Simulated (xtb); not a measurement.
xtb input (GFN2-xTB):

```bash
xtb mol.xyz --gfn 2 --ohess tight --chrg -1 --uhf 0
```
mol.xyz:
```
10

C     -1.67287082    -0.51595436     0.26624957
C     -0.46501531     0.38158390     0.51613047
Si     1.07820026     0.14247932    -0.26853067
H     -2.34868507    -0.27146822    -0.59634648
H     -2.37918701    -0.58362865     1.08897277
H     -1.34224533    -1.59592029     0.02565863
H     -0.72793396     1.36686569     0.87802755
H      1.55650437    -1.27244816    -0.22925496
H      2.15582325     0.97506358     0.28945484
H      1.36300541     0.42207472    -1.81915226
```

Output:

```
           -------------------------------------------------
          |                Calculation Setup                |
           -------------------------------------------------

           -------------------------------------------------
          |                 G F N 2 - x T B                 |
           -------------------------------------------------

        Reference                      10.1021/acs.jctc.8b01176
      * Hamiltonian:
        H0-scaling (s, p, d)           1.850000    2.230000    2.230000
        zeta-weighting                 0.500000
      * Dispersion:
        s8                             2.700000
        a1                             0.520000
        a2                             5.000000
        s9                             5.000000
      * Repulsion:
        kExp                           1.500000    1.000000
        rExp                           1.000000
      * Coulomb:
        alpha                          2.000000
        third order                    shell-resolved
        anisotropic                    true
        a3                             3.000000
        a5                             4.000000
        cn-shift                       1.200000
        cn-exp                         4.000000
        max-rad                        5.000000

          ...................................................
          :                      SETUP                      :
          :.................................................:
          :  # basis functions                  25          :
          :  # atomic orbitals                  24          :
          :  # shells                           14          :
          :  # electrons                        20          :
          :  max. iterations                   250          :
          :  Hamiltonian                  GFN2-xTB          :
          :  restarted?                      false          :
          :  GBSA solvation                  false          :
          :  PC potential                    false          :
          :  electronic temp.          300.0000000     K    :
          :  accuracy                    1.0000000          :
          :  -> integral cutoff          0.2500000E+02      :
          :  -> integral neglect         0.1000000E-07      :
          :  -> SCF convergence          0.1000000E-05 Eh   :
          :  -> wf. convergence          0.1000000E-03 e    :
          :  Broyden damping             0.4000000          :
          :  net charge                         -1          :
          :  unpaired electrons                  0          :
          ...................................................

 iter      E             dE          RMSdq      gap      omega  full diag
   1     -9.7020568 -0.970206E+01  0.586E+00    4.16       0.0  T
   2     -9.8006814 -0.986246E-01  0.409E+00    3.52       1.0  T
   3     -9.8033515 -0.267012E-02  0.195E+00    4.41       1.0  T
   4     -9.8037632 -0.411725E-03  0.177E+00    3.78       1.0  T
   5     -9.8100136 -0.625039E-02  0.359E-01    4.15       1.0  T
   6     -9.8100724 -0.587958E-04  0.155E-01    4.17       1.0  T
[...]
It seems to be the C1 point group

     #   Z          #   Z                                           value/Å
     2   6 C        3  14 Si                                      1.7999251 (max)
     1   6 C        4   1 H                                       1.1088704
     1   6 C        5   1 H                                       1.1021148
     1   6 C        6   1 H                                       1.0936928 (min)
     3  14 Si       8   1 H                                       1.5036067
     3  14 Si       9   1 H                                       1.5009344

 * 3 distinct bonds (by element types)

   Z      Z             #   av. dist./Å        max./Å        min./Å
   1 H    6 C           3     1.1015594     1.1088704     1.0936928
   1 H   14 Si          2     1.5022706     1.5036067     1.5009344
   6 C   14 Si          1     1.7999251     1.7999251     1.7999251

           -------------------------------------------------
          |               Frequency Printout                |
           -------------------------------------------------
 projected vibrational frequencies (cm⁻¹)
eigval :       -0.00    -0.00    -0.00    -0.00     0.00     0.00
eigval :      200.46   206.24   264.98   548.16   574.03   621.98
eigval :      789.24   839.42   923.14   946.70  1002.52  1047.98
eigval :     1106.97  1335.91  1406.05  1523.00  1537.65  1551.74
eigval :     1818.63  1860.88  2688.44  2785.98  2828.92  2941.40
 reduced masses (amu)
   1: 21.15   2: 20.88   3:  8.98   4: 15.58   5: 12.01   6:  9.14   7:  2.55   8:  3.22
   9:  9.03  10:  5.04  11:  4.50  12:  5.72  13:  2.44  14:  8.85  15:  4.23  16:  2.13
  17:  4.02  18:  4.12  19: 10.13  20:  5.92  21:  2.64  22:  1.70  23:  1.70  24:  1.63
  25:  1.94  26:  1.49  27:  1.75  28:  1.78  29:  1.61  30:  1.61
 IR intensities (km·mol⁻¹)
   1: 13.80   2: 16.85   3:  2.22   4: 14.73   5:  3.39   6:  3.87   7:  0.89   8:  1.01
   9:  2.98  10:140.14  11:112.53  12: 52.14  13:227.26  14: 49.03  15:551.31  16:272.02
  17: 16.22  18: 12.99  19: 80.16  20: 10.15  21: 57.96  22: 43.02  23:821.53  24: 50.27
  25:916.49  26:543.82  27:260.10  28:251.09  29:296.94  30:108.54
 Raman intensities (Ä⁴*amu⁻¹)
   1:  0.00   2:  0.00   3:  0.00   4:  0.00   5:  0.00   6:  0.00   7:  0.00   8:  0.00
   9:  0.00  10:  0.00  11:  0.00  12:  0.00  13:  0.00  14:  0.00  15:  0.00  16:  0.00
  17:  0.00  18:  0.00  19:  0.00  20:  0.00  21:  0.00  22:  0.00  23:  0.00  24:  0.00
  25:  0.00  26:  0.00  27:  0.00  28:  0.00  29:  0.00  30:  0.00
 output can be read by thermo (or use thermo option).
 writing <g98.out> molden fake output.
 recommended (thermochemical) frequency scaling factor: 1.0
           -------------------------------------------------
          |             Thermodynamic Functions             |
           -------------------------------------------------

c1  symmetry found (for desy threshold:  0.10E+00) used in thermo

          ...................................................
          :                      SETUP                      :
          :.................................................:
          :  # frequencies                          24      :
          :  # imaginary freq.                       0      :
          :  linear?                             false      :
          :  only rotor calc.                    false      :
          :  symmetry                               c1      :
          :  rotational number                       1      :
          :  scaling factor                  1.0000000      :
          :  rotor cutoff                   50.0000000 cm⁻¹ :
          :  imag. cutoff                  -20.0000000 cm⁻¹ :
          :.................................................:

    mode    ω/cm⁻¹     T·S(HO)/kcal·mol⁻¹    T·S(FR)/kcal·mol⁻¹   T·S(vib)
   ------------------------------------------------------------------------
       1    200.46    -0.63473 ( 99.61%)    -0.64487 (  0.39%)    -0.63477
       2    206.24    -0.61916 ( 99.66%)    -0.63645 (  0.34%)    -0.61922
       3    264.98    -0.48560 ( 99.87%)    -0.56228 (  0.13%)    -0.48570
Note: The following floating-point exceptions are signalling: IEEE_UNDERFLOW_FLAG IEEE_DENORMAL
normal termination of xtb
   ------------------------------------------------------------------------

   temp. (K)  partition function   enthalpy   heat capacity  entropy
                                   cal/mol     cal/K/mol   cal/K/mol   J/K/mol
 298.15  VIB   4.67                 1542.487     12.237      8.237
         ROT  0.342E+05              888.752      2.981     23.729
         INT  0.160E+06             2431.239     15.217     31.967
         TR   0.440E+27             1481.254      4.968     38.136
         TOT                        3912.4933    20.1856    70.1029   293.3105

       T/K    H(0)-H(T)+PV         H(T)/Eh          T*S/Eh         G(T)/Eh
   ------------------------------------------------------------------------
    298.15    0.623495E-02    0.776564E-01    0.333081E-01    0.443483E-01
   ------------------------------------------------------------------------

         :::::::::::::::::::::::::::::::::::::::::::::::::::::
         ::                  THERMODYNAMIC                  ::
         :::::::::::::::::::::::::::::::::::::::::::::::::::::
         :: total free energy          -9.647009661505 Eh   ::
         ::.................................................::
         :: total energy               -9.691357960583 Eh   ::
         :: zero point energy           0.071421491787 Eh   ::
         :: G(RRHO) w/o ZPVE           -0.027073192708 Eh   ::
         :: G(RRHO) contrib.            0.044348299079 Eh   ::
         :::::::::::::::::::::::::::::::::::::::::::::::::::::

optimized geometry written to: xtbopt.xyz

           -------------------------------------------------
          | TOTAL ENERGY               -9.691357960583 Eh   |
          | TOTAL ENTHALPY             -9.613701513884 Eh   |
          | TOTAL FREE ENERGY          -9.647009661505 Eh   |
          | GRADIENT NORM               0.000372593440 Eh/α |
          | HOMO-LUMO GAP               4.144796913655 eV   |
           -------------------------------------------------

------------------------------------------------------------------------
------------------------------------------------------------------------
 total:
 SCF:
 ANC optimizer:
 analytical hessian:
```
